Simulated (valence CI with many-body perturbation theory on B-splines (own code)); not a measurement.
**Energy levels of Rf³¹⁺**

Level of theory: relativistic CI+MBPT: five valence electrons over a frozen Dirac-Fock core [Xe] 4f14, radial functions for each j: 7 s, 7 p, 8 d, 6 f, 4 g, 1 h, with the one-electron correlation potential Σ1 (screened to all orders), the two-electron term Σ2, the three-electron term Σ3, Breit, model QED; selected single and double excitations, second order for the rest, scaled by the run's own slope (own B-spline code, finite nucleus).

The last digits are not significant, and no measured levels were compared; by estimate large intervals hold to a few tenths of a per cent, small ones and those within an open d or f shell to about a per cent. Excitations out of the core, of the other parity, are not computed and may begin above about 109 eV (a cautious bound); beyond it only levels of the ground parity were kept, without lifetimes.

Levels 1 to 38 of 38, with energies above the lowest level, (5d3/2^4 5d5/2) J=5/2. "Leading %" is the weight of the configuration and term that name the level; weights of strongly mixed levels are sums over their largest components and can fall short. In the jj column 3d3/2^4 stands for four electrons in 3d with j = 3/2.

```tsv
No.	Configuration	Term	J	E (cm⁻¹)	Leading %	g	Leading jj	Second component
1	5d⁵	²D	5/2	0	26	1.265	5d3/2^4 5d5/2 (98 %)	24 % 5d⁵ ⁴P
2	5d⁵	⁶S	5/2	164580	33	1.339	5d3/2^3 5d5/2^2 (96 %)	22 % 5d⁵ ²F
3	5d⁵	⁴G	7/2	190900	31	1.175	5d3/2^3 5d5/2^2 (99 %)	24 % 5d⁵ ²F
4	5d⁵	⁴D	3/2	194310	39	1.144	5d3/2^3 5d5/2^2 (99 %)	27 % 5d⁵ ⁴P
5	5d⁵	²H	11/2	197590	45	1.102	5d3/2^3 5d5/2^2 (99 %)	30 % 5d⁵ ⁴G
6	5d⁵	²G	9/2	207150	34	1.137	5d3/2^3 5d5/2^2 (98 %)	24 % 5d⁵ ⁴G
7	5d⁵	²D	5/2	214540	37	1.128	5d3/2^3 5d5/2^2 (97 %)	24 % 5d⁵ ⁴D
8	5d⁵	⁴P	1/2	222510	37	1.749	5d3/2^3 5d5/2^2 (95 %)	34 % 5d⁵ ²S
9	5d⁵	²F	7/2	224050	40	1.066	5d3/2^3 5d5/2^2 (98 %)	36 % 5d⁵ ²G
10	5d⁵	²D	3/2	262730	64	0.803	5d3/2^3 5d5/2^2 (95 %)	19 % 5d⁵ ⁴F
11	5d⁵	⁶S	5/2	353280	37	1.334	5d3/2^2 5d5/2^3 (95 %)	26 % 5d⁵ ²D
12	5d⁵	⁴D	7/2	373380	52	1.216	5d3/2^2 5d5/2^3 (99 %)	42 % 5d⁵ ⁴G
13	5d⁵	⁴G	11/2	377820	50	1.098	5d3/2^2 5d5/2^3 (99 %)	49 % 5d⁵ ²I
14	5d⁵	⁴G	9/2	380590	64	1.148	5d3/2^2 5d5/2^3 (98 %)	34 % 5d⁵ ²G
15	5d⁵	⁴D	1/2	387620	78	0.444	5d3/2^2 5d5/2^3 (98 %)	18 % 5d⁵ ²S
16	5d⁵	²I	13/2	392100	100	1.074	5d3/2^2 5d5/2^3 (100 %)	
17	5d⁵	⁴P	3/2	393450	53	1.168	5d3/2^2 5d5/2^3 (98 %)	35 % 5d⁵ ⁴F
18	5d⁵	²F	5/2	394990	42	1.020	5d3/2^2 5d5/2^3 (98 %)	32 % 5d⁵ ⁴D
19	5d⁵	²H	9/2	409850	52	1.110	5d3/2^2 5d5/2^3 (99 %)	48 % 5d⁵ ⁴F
20	5d⁵	²G	7/2	413560	61	0.990	5d3/2^2 5d5/2^3 (99 %)	35 % 5d⁵ ²F
21	5d⁵	⁴F	5/2	416050	65	1.056	5d3/2^2 5d5/2^3 (99 %)	26 % 5d⁵ ²D
22	5d⁵	²D	3/2	416910	83	0.868	5d3/2^2 5d5/2^3 (95 %)	16 % 5d⁵ ⁴D
23	5d⁵	⁴P	1/2	430070	48	1.753	5d3/2^2 5d5/2^3 (92 %)	42 % 5d⁵ ²P
24	5d⁵	²G	7/2	432880	48	1.036	5d3/2^2 5d5/2^3 (98 %)	32 % 5d⁵ ²F
25	5d⁵	²G	9/2	451300	80	1.106	5d3/2^2 5d5/2^3 (98 %)	10 % 5d⁵ ²H
26	5d⁵	²P	3/2	480150	74	1.187	5d3/2^2 5d5/2^3 (98 %)	23 % 5d⁵ ²D
27	5d⁵	²D	5/2	490830	81	1.185	5d3/2^2 5d5/2^3 (96 %)	9 % 5d⁵ ²F
28	5d⁵	⁴P	5/2	567330	34	1.254	5d3/2 5d5/2^4 (97 %)	26 % 5d⁵ ²F
29	5d⁵	²F	7/2	588360	29	1.189	5d3/2 5d5/2^4 (99 %)	27 % 5d⁵ ⁴F
30	5d⁵	⁴D	3/2	593370	32	1.017	5d3/2 5d5/2^4 (98 %)	28 % 5d⁵ ²D
31	5d⁵	²H	11/2	595340	54	1.078	5d3/2 5d5/2^4 (99 %)	26 % 5d⁵ ²I
32	5d⁵	²G	9/2	607560	50	1.121	5d3/2 5d5/2^4 (98 %)	19 % 5d⁵ ⁴F
33	5d⁵	²D	5/2	616950	57	1.114	5d3/2 5d5/2^4 (96 %)	23 % 5d⁵ ²F
34	5d⁵	²G	7/2	623610	49	1.023	5d3/2 5d5/2^4 (98 %)	36 % 5d⁵ ²F
35	5d⁵	²P	1/2	635850	43	1.378	5d3/2 5d5/2^4 (95 %)	38 % 5d⁵ ²S
36	5d⁵	²D	3/2	673280	74	0.858	5d3/2 5d5/2^4 (97 %)	15 % 5d⁵ ²P
37	5d⁵	²D	5/2	799680	36	1.163	5d5/2^5 (98 %)	24 % 5d⁵ ²F
38	5d⁴6s	⁴P	1/2	1632200	43	2.145	5d3/2^4 6s (98 %)	17 % 5d⁴6s ⁶D
```

The ionisation energy to 5d⁴ ³P0 of the next ion comes out as 973.29 eV (NIST: 972 ± 4 eV (theoretical)). All 38 levels together are meant to be complete up to 875650 cm⁻¹.

Timing: the run behind this needed 13 min (wall time) on one thread of Intel Xeon at 2.3 GHz. The host was shared with other jobs, which can slow a run.
